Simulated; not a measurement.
Cost and result up the ladder for the cluster BeC4 (5 atoms). Charge 0, multiplicity 1. Geometry: PBE0-D4/def2-TZVP.

Cartesian coordinates in Å:
```
Be 0.7724 -0.4021 -0.9279
C -0.2450 -0.3101 0.5365
C -0.0670 1.0436 -0.4712
C 0.3361 -1.4026 0.2896
C -0.7964 1.0712 0.5729
```

The program on 4 threads of Arm Neoverse V1 on a shared host. Times are rough, and most runs start from the orbitals of an earlier one. No level here is sound enough to serve as a yardstick. Binding counts from free atoms at the same level (Be singlet, C triplet; other spins of the atoms weren't run), without zero-point energy or a counterpoise term.

LC-ωPBE has ω = 0.4 bohr⁻¹. Correlated methods freeze 4 core orbitals. Another isomer (singlet) lies 0.90 eV lower at PBE0-D4/def2-TZVP; other spin states weren't run for this one.

Run but left out: BHLYP-D4/def2-TZVP (restricted singlet, unstable in another Hartree–Fock run and untested here).

Correlated methods converge slowly with the basis.

```tsv
level	functions	wall time
PBE-D4/def2-TZVP (with forces)	143	0.96 s
PBE0-D4/def2-TZVP	143	1 s
LC-ωPBE/def2-TZVP	143	1.1 s
r2SCAN-D4/def2-TZVP	143	1.7 s
CCSD(T)/def2-TZVPP	143	9.5 s
```

Q: Estimate what each level gives for the binding energy per atom (eV).

A: 
| level | binding energy per atom (eV) | remarks |
| --- | --- | --- |
| PBE-D4/def2-TZVP (with forces) | 4.97 | restricted SCF unstable in HF |
| PBE0-D4/def2-TZVP | 4.71 | restricted SCF unstable in HF |
| LC-ωPBE/def2-TZVP | 4.58 | restricted SCF unstable in HF |
| r2SCAN-D4/def2-TZVP | 4.69 | restricted SCF unstable in HF |
| CCSD(T)/def2-TZVPP | 4.34 | large T1 (0.029), restricted SCF unstable |
